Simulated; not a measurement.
Neutral holmium, configuration [Kr] 4d10 4f11 5p6 6s2 5d2 (not the ground configuration). All-electron calculation, Dirac Kohn-Sham, LDA (Slater exchange, Perdew-Wang correlation), spin-unpolarised, spherical densities, finite nucleus; open shells are shared between the two j in proportion to 2j + 1; Fermi nuclear charge, rms radius 5.2022 fm. Program: a radial shooting solver on a logarithmic mesh with Libxc functionals.

Spin-orbit splittings of the eigenvalues, e(l+1/2) - e(l-1/2), with zeta = 2 splitting/(2l+1) and mean radii in bohr:

2p: occ. 6; splitting (eV) 856.0; zeta (eV) 570.7; <r> j=l-1/2 0.07292; <r> j=l+1/2 0.08009
3p: occ. 6; splitting (eV) 178.7; zeta (eV) 119.2; <r> j=l-1/2 0.2193; <r> j=l+1/2 0.2328
3d: occ. 10; splitting (eV) 39.10; zeta (eV) 15.64; <r> j=l-1/2 0.2054; <r> j=l+1/2 0.2096
4p: occ. 6; splitting (eV) 40.20; zeta (eV) 26.80; <r> j=l-1/2 0.5289; <r> j=l+1/2 0.5603
4d: occ. 10; splitting (eV) 7.291; zeta (eV) 2.916; <r> j=l-1/2 0.5907; <r> j=l+1/2 0.6018
4f: occ. 11; splitting (eV) 1.013; zeta (eV) 0.2894; <r> j=l-1/2 0.8007; <r> j=l+1/2 0.8150
5p: occ. 6; splitting (eV) 5.510; zeta (eV) 3.673; <r> j=l-1/2 1.402; <r> j=l+1/2 1.502
5d: occ. 2; splitting (eV) 0.3745; zeta (eV) 0.1498; <r> j=l-1/2 2.479; <r> j=l+1/2 2.572

The run behind this took 0.16 s on one thread of Arm Neoverse V2. The host was shared, so the time is rough.
